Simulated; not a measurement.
Values are calculated unless marked as measured or tabulated.
Db6+, 99 electrons, occupied as [Rn] 5f13 (the NIST ground configuration). Level of theory: non-relativistic Kohn-Sham, PBE, spin-polarised, spherical densities, point nucleus; open shells are filled with parallel spins first (spin-orbit coupling, left out, can overturn this in heavy ions); relativity is left out, which matters for an element this heavy (a radial shooting solver on a logarithmic mesh with Libxc functionals).

X-ray form factor f0, the Fourier transform of the density (f0(0) = 99):

sin(theta)/lambda (1/angstrom),f0 (electrons)
0.05,98.276
0.1,96.190
0.15,92.976
0.2,88.960
0.25,84.489
0.3,79.874
0.4,71.059
0.5,63.428
0.6,57.041
0.8,47.153
1,40.068
1.25,33.771
1.5,28.874
2,20.869

The run behind this took 0.27 s of wall time on one thread (processor not recorded).
